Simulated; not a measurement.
Species: the gallium ion Ga2+. Configuration: [Ar] 3d10 4s1 (the NIST ground configuration). Method: scalar-relativistic Kohn-Sham, SOGGA, spin-polarised, spherical densities, finite nucleus; open shells are filled with parallel spins first; Fermi nuclear charge, rms radius 3.9973 fm; computed with a radial shooting solver on a logarithmic mesh with Libxc functionals.

Normalised radial functions P(r) = r R(r), r in bohr:

r	3s up	3p down	4s up
0.006278	0.2221	0.0131	0.0675
0.00824	0.2710	0.0215	0.0823
0.01082	0.3233	0.0350	0.0982
0.0142	0.3739	0.0566	0.1135
0.01863	0.4134	0.0900	0.1255
0.02426	0.4277	0.1386	0.1297
0.03185	0.3984	0.2105	0.1206
0.04181	0.3026	0.3084	0.0912
0.05487	0.1229	0.4303	0.0363
0.07203	-0.1382	0.5617	-0.0434
0.09454	-0.4387	0.6675	-0.1345
0.1231	-0.6766	0.6894	-0.2051
0.1616	-0.7303	0.5574	-0.2167
0.2121	-0.4690	0.2182	-0.1290
0.2784	0.1081	-0.3015	0.0548
0.3654	0.8055	-0.8598	0.2611
0.4796	1.2969	-1.2399	0.3639
0.6296	1.3479	-1.2836	0.2620
0.8198	1.0250	-1.0279	-0.0266
1.076	0.5691	-0.6333	-0.4019
1.412	0.2254	-0.2938	-0.6943
1.854	0.0599	-0.0973	-0.7798
2.433	0.0096	-0.0212	-0.6368
3.194	0.0008	-0.0027	-0.3751
4.159	0.0000	-0.0002	-0.1575
5.459	0.0000	0.0000	-0.0402
7.165	0.0000	0.0000	-0.0056

3s up: eigenvalue -168.02 eV, 2 radial nodes at r = 0.0629, 0.267 bohr, <r> = 0.653 bohr, 90 % of the charge inside 0.978 bohr. 3p down: eigenvalue -118.84 eV, 1 radial node at r = 0.240 bohr, <r> = 0.679 bohr, 90 % of the charge inside 1.05 bohr. 4s up: eigenvalue -26.591 eV, 3 radial nodes at r = 0.0627, 0.259, 0.803 bohr, <r> = 2.07 bohr, 90 % of the charge inside 3.06 bohr.

Run time: the run behind this took 0.2 s on one thread (processor not recorded).
